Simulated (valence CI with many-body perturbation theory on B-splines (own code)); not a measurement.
## Fl9+ in brief

Calculated by valence CI with perturbative core correlation (CI+MBPT): five valence electrons over a frozen Dirac-Fock core [Rn] 5f14, a basis of 7 s, 7 p, 8 d, 6 f, 4 g, 1 h functions for each j, with the one-electron correlation potential Σ1, the two-electron term Σ2, the three-electron term Σ3, Breit, model QED; selected CI, second order for the rest, scaled by the run's own slope (own B-spline code, finite nucleus).

No measured spectrum was set against this ion. As an estimate, terms of the open shell hold to 2 to 4 % of their energy, and close levels can change places. Among the levels kept, up to 1400 cm⁻¹ of a level comes from second order outside the variational space, and about a tenth of that is noise between levels of different J, which matters for small intervals. Excitations out of the core, of the other parity, are not computed and may begin above about 41.2 eV (a cautious bound); beyond it only levels of the ground parity were kept, without lifetimes. The start configuration was taken from a lighter ion of the sequence.

Levels are named by their leading jj configuration (3d3/2^4 stands for four electrons in 3d with j = 3/2), which in mixed levels can hold well under half, so a name can repeat and another be missing.

Rates and lifetimes use the calculated energies. Strong lines usually hold to 10 to 20 %, long lifetimes can be off by a factor of two.

Task: What is the ground level?

Result: (6d3/2^4 6d5/2) J=5/2, composition 28 % 6d5 4P + 20 % 6d5 2D + 17 % 6d5 6S, g = 1.381.

Task: Name the longest-lived excited levels whose lifetime is computed, and their main decay.

Result: (6d3/2^3 6d5/2^2) J=9/2 at 51714 cm⁻¹ lives 147 ms, mostly by M1 to (6d3/2^3 6d5/2^2) J=7/2; (6d3/2^3 6d5/2^2) J=1/2 at 54419 cm⁻¹ lives 58.1 ms, mostly by M1 to (6d3/2^3 6d5/2^2) J=3/2; (6d3/2^3 6d5/2^2) J=7/2 at 59437 cm⁻¹ lives 22.9 ms, mostly by M1 to (6d3/2^4 6d5/2) J=5/2. The lifetime of (6d3/2^3 6d5/2^2) J=11/2 is too uncertain to give, and may be longer.

Task: How well does LS coupling describe the low levels?

Result: Among the lowest 20 levels the leading LS term, summed over configurations, holds 48 % on average. For single configurations the figures are 47 % in LS and 92 % in jj coupling. Terms mix most in the J = 5/2 level at 0 cm⁻¹, where the leading one holds 28 %.

Task: Among levels below 332690 cm⁻¹, which E1 lines absorb most strongly from the ground level?

Result: to (6d3/2^3 6d5/2 7p1/2) J=5/2 at 35.50 nm, f = 0.233; to (6d3/2^3 6d5/2 7p1/2) J=7/2 at 35.83 nm, f = 0.229; to (6d3/2^3 6d5/2 7p1/2) J=3/2 at 36.62 nm, f = 0.0958.

Task: Where does the other parity begin?

Result: At (6d3/2^4 7p1/2) J=1/2, 219400 cm⁻¹.

The calculation behind this took 22 min on one thread of Intel Xeon at 2.3 GHz. The host was shared with other jobs, which can slow a run.
